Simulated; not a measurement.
`C=CS[Si](Cl)(Cl)Cl` and `[CH3][Zn][S][Si](Cl)(Cl)Cl` differ in one atom or group.

PBE0-D4/def2-TZVP geometries, multiplicity 1. Each molecule was computed in one conformer, which needn't be the lowest.

Scalar relativity is left out up to krypton.

```
                                          property  `C=CS[Si](Cl)(Cl)Cl`
           HOMO–LUMO gap (ωB97M-V/def2-TZVPP) / eV                 10.67
               HOMO–LUMO gap (PBE/def2-TZVPP) / eV                  4.47
                 LUMO energy (PBE/def2-TZVPP) / eV                 -1.61
  size of the dipole moment (B3LYP/def2-TZVPP) / D                  1.50
size of the dipole moment (ωB97M-V/def2-TZVPP) / D                  1.54
             HOMO–LUMO gap (B3LYP/def2-TZVPP) / eV                  6.08
```

Problem. Give the same properties after the change, and the shifts. (Best estimate.)

Solution. The calculation gave: 
```csv
property,`[CH3][Zn][S][Si](Cl)(Cl)Cl`,shift
HOMO–LUMO gap (ωB97M-V/def2-TZVPP) / eV,10.86,0.19
HOMO–LUMO gap (PBE/def2-TZVPP) / eV,5.11,0.64
LUMO energy (PBE/def2-TZVPP) / eV,-1.55,0.06
size of the dipole moment (B3LYP/def2-TZVPP) / D,2.14,0.64
size of the dipole moment (ωB97M-V/def2-TZVPP) / D,2.05,0.51
HOMO–LUMO gap (B3LYP/def2-TZVPP) / eV,6.64,0.56
```

Dipoles are sizes alone; their direction can turn.

B3LYP here is the variant with VWN-RPA as its local correlation; programs differ in this.

Positive LUMOs are unbound, so they and the gaps depend on the basis.

Wall times of runs on species here (10 atoms): B97M-V/def2-TZVPP single point, 2.7 s; PBE0-D4/def2-TZVPP single point (2 runs), 2 to 6 s each; wB97M-V/def2-TZVPP single point (2 runs), 4 to 12 s each; PBE0-D4/def2-TZVP relaxation (2 runs), 39 to 50 s each; PBE0-D4/def2-TZVP vibrational analysis, 2.1 min. They ran on one NVIDIA H100 GPU, with 2 threads of AMD EPYC 7R13. The hosts and some GPUs were shared, and the program was a development build.
